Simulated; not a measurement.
Consider the substitution at a C–I bond: `CC(=O)I` + NH₃ → `CC(N)=O` + HI.

Computed with an electronic-structure code on PBE0-D4/def2-TZVP structures; ΔE is electronic, products minus reactants. CCSD(T)/CBS is the MP2 limit (def2-TZVPP, def2-QZVPP) plus CCSD(T) − MP2 in def2-TZVPP, frozen cores. This one scheme is used for every species. DFT in def2-TZVPP. HSE06 is defined as in plane-wave codes. Elements past krypton have def2 core potentials. For I outer-core shells are correlated without core-valence functions, which leaves a few kJ/mol of doubt a bond. Each species was taken in one conformer, which may not be the lowest.

CCSD(T)/CBS gives -27.5 kJ/mol.

Problem. Another level gave -37.5 kJ/mol. Which?
A. LDA (SPW92)/def2-TZVPP
B. BHLYP/def2-TZVPP
C. HSE06-D4/def2-TZVPP
D. r2SCAN0/def2-TZVPP

Solution. C. HSE06-D4 -37.5, LDA (SPW92) -46.2, r2SCAN0 -41.8, BHLYP -51.0 kJ/mol.

Largest T1 diagnostic among the species: 0.014.

From r2SCAN to r2SCAN0 (25 % exact exchange), in def2-TZVPP and without D4, ΔE moves by −11.4 kJ/mol. At CCSD(T), def2-SVP lies −26.2 kJ/mol from the extrapolated value and def2-TZVPP −5.6 kJ/mol.

CCSD(T)/CBS has its own doubt, a few kJ/mol and more with outer-core shells, so smaller differences from it don't rank the levels.

Wall times of runs on species here (2 to 9 atoms): PBE0-D4/def2-TZVPP single point (4 runs), 0.35 to 1.7 s each; PBE0-D4/def2-TZVP vibrational analysis (4 runs), 3.6 to 61 s each. They ran on 2 to 4 threads of AMD EPYC 7R13 or Arm Neoverse V1 (where recorded). Some hosts were shared, so the times are rough. The program was a development build.
